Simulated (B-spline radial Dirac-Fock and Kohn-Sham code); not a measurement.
# Binding energies of Cm²⁵⁺ at several levels of theory

System: curium as Cm²⁵⁺ in the configuration [Xe] 4f14 5d3.

The density-functional columns are spherical, spin-unpolarised Dirac-Kohn-Sham results without Breit or QED terms: −ε is minus the orbital energy of the initial state and ΔSCF the difference of two total energies. The reference in the last column comes from Dirac-Fock energy differences between relaxed states, corrected for Breit and QED terms. All numbers are from an atomic code on a B-spline grid, in eV; a selection of levels is shown. For the 1s level of heavy atoms much of the gap between ΔSCF and the reference is the Breit and QED part, -856.3 eV here; for other levels the error of the functional can be larger.

```csv
level,LDA −ε,LDA ΔSCF,Dirac-Fock
1s,128907.8,129748.7,128891.4
2s,24994.2,25167.8,25192.1
2p1/2,24196.7,24422.0,24313.0
2p3/2,19461.9,19634.7,19629.9
3s,6862.9,6924.1,6996.0
3p1/2,6491.9,6557.6,6598.2
3p3/2,5387.1,5444.2,5496.2
3d3/2,4795.1,4861.9,4878.3
3d5/2,4576.1,4640.1,4662.9
4s,2241.6,2274.0,2323.7
4p1/2,2070.6,2103.3,2141.1
4p3/2,1772.9,1802.9,1842.1
4d3/2,1499.7,1530.1,1552.5
4d5/2,1445.3,1475.0,1497.9
4f5/2,1085.8,1116.9,1117.6
4f7/2,1070.9,1101.6,1103.2
5s,946.1,965.1,973.4
5p1/2,873.9,892.6,891.7
5p3/2,787.7,804.8,806.1
5d,666.9,683.0,680.8
```

Values without a named source are computed, but for edge energies of neutral atoms, which are taken from tables.
